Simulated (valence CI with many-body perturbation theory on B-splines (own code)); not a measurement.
## Cf58+: one-electron terms

Level of theory: valence CI with perturbative core correlation (CI+MBPT): four valence electrons over a frozen Dirac-Fock core [Kr], a basis of 9 s, 9 p, 10 d, 8 f, 5 g, 3 h, 1 i functions for each j, with the one-electron correlation potential Σ1, the two-electron term Σ2, the three-electron term Σ3, Breit, model QED; selected CI, second order for the rest (own B-spline code, finite nucleus).

The last digits are not significant, and no measured levels were compared; by estimate large intervals hold to a few tenths of a per cent, small ones and those within an open d or f shell to about a per cent. The list stops below the first excitations out of the core. Only levels of the ground parity were solved; by the run's estimate the other parity begins above the list, which can be wrong where configurations are misplaced.

These are the spectroscopic orbitals of the CI (the correlating ones are not listed), shaped by the core and the other valence electrons. h is the expectation value of the core's Dirac-Fock operator, without the valence repulsion; Σ1 is computed up to l = 3 at one energy for each symmetry, that of its lowest orbital but kept below the first core excitation, so for empty shells it is not the orbital's own correlation shift; Breit and QED include the response of the core.

```csv
Orbital,h (hartree),Σ1 (cm⁻¹),Breit (cm⁻¹),QED (cm⁻¹),⟨r⟩ (bohr)
5s1/2,-103.85,-13282,19030,14170,0.4613
6s1/2,-68.196,-5371,10046,7648,0.7015
7s1/2,-48.246,-2827,5841,4557,0.9935
5p1/2,-100.69,-13877,29080,2002,0.4611
6p1/2,-66.472,-5768,15709,1105,0.7050
7p1/2,-47.203,-3077,9147,667,1.001
5p3/2,-93.638,-10895,14384,2588,0.4984
6p3/2,-62.664,-4796,7997,1455,0.7494
7p3/2,-44.911,-2626,5530,887,1.053
4d3/2,-146.97,-25948,29225,-1966,0.2779
5d3/2,-88.956,-12960,13189,-706,0.4897
6d3/2,-60.094,-6005,7216,-366,0.7502
4d5/2,-143.84,-24250,18467,-446,0.2854
5d5/2,-87.518,-12561,8477,-43.0,0.4987
6d5/2,-59.3,-5769,4686,-5.7,0.7610
4f5/2,-132.85,-50462,11065,-2108,0.2564
5f5/2,-82.705,-12743,4981,-815,0.4787
4f7/2,-131.89,-41612,4260,-1420,0.2596
5f7/2,-82.242,-11926,2021,-503,0.4822
5g7/2,-78.623,,173,-416,0.4407
5g9/2,-78.441,,-668,-276,0.4426
```

Among the shells of the start configuration 4d4, Σ1 is largest in size for 4d3/2, where it is 0.080 % of h.

Lowest root of each symmetry, sizes in configuration state functions:

```json
{"J": "0", "Parity": "even", "Roots": "4", "Reference": "26", "Variational": "8376", "Second order": "28294", "Change by selected CI (cm⁻¹)": "-6899", "Change by second order (cm⁻¹)": "-2"}
{"J": "1", "Parity": "even", "Roots": "3", "Reference": "44", "Variational": "16396", "Second order": "86426", "Change by selected CI (cm⁻¹)": "-5712", "Change by second order (cm⁻¹)": "-8"}
{"J": "2", "Parity": "even", "Roots": "6", "Reference": "78", "Variational": "24806", "Second order": "130011", "Change by selected CI (cm⁻¹)": "-7225", "Change by second order (cm⁻¹)": "-14"}
{"J": "3", "Parity": "even", "Roots": "4", "Reference": "77", "Variational": "24215", "Second order": "159508", "Change by selected CI (cm⁻¹)": "-7356", "Change by second order (cm⁻¹)": "-17"}
{"J": "4", "Parity": "even", "Roots": "5", "Reference": "85", "Variational": "24443", "Second order": "166483", "Change by selected CI (cm⁻¹)": "-6977", "Change by second order (cm⁻¹)": "-20"}
{"J": "5", "Parity": "even", "Roots": "2", "Reference": "63", "Variational": "21955", "Second order": "155184", "Change by selected CI (cm⁻¹)": "-6478", "Change by second order (cm⁻¹)": "-16"}
{"J": "6", "Parity": "even", "Roots": "2", "Reference": "54", "Variational": "18572", "Second order": "132140", "Change by selected CI (cm⁻¹)": "-6930", "Change by second order (cm⁻¹)": "-13"}
```

Time and hardware: the calculation behind this took 2 min of wall time on one thread of Intel Xeon Platinum 8488C (Sapphire Rapids). The host was shared, so the time is rough.
